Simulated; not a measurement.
All-electron atom: Hf XXVIII in [Kr] 4d9. Method: Dirac Kohn-Sham, PBE, spin-unpolarised, spherical densities, point nucleus; open shells are shared between the two j in proportion to 2j + 1; computed with a radial shooting solver on a logarithmic mesh with Libxc functionals.

Normalised radial functions P(r) = r R(r) (large component), r in bohr:

```
   r/bohr * 5s1/2 (the largest magnitude, 1.33, reaches the edge; | marks zero)
 0.002236                             |  *
 0.002911                             |   *
 0.003791                             |    *
 0.004897                             |    *
 0.006377                             |     *
 0.008237                             |     *
  0.01073                             |    *
  0.01385                             |   *
  0.01804                             | *
   0.0233                             *
  0.03035                         *   |
   0.0392                      *      |
  0.05104                    *        |
  0.06593                      *      |
  0.08585                            *|
   0.1118                             |      *
   0.1444                             |            *
    0.188                             |        *
   0.2429                          *  |
   0.3163             *               |
   0.4086              *              |
    0.532                             |   *
   0.6872                             |                       *
   0.8948                             |                          *
    1.156                             |              *
    1.505                             |   *
    1.944                             |*
    2.532                             *
```

5s1/2 (empty): eigenvalue -705.64 eV, 4 radial nodes at r = 0.0227, 0.0899, 0.230, 0.507 bohr, <r> = 0.806 bohr, 90 % of the charge inside 1.12 bohr.

The run behind this took 0.16 s of wall time on one thread (processor not recorded).
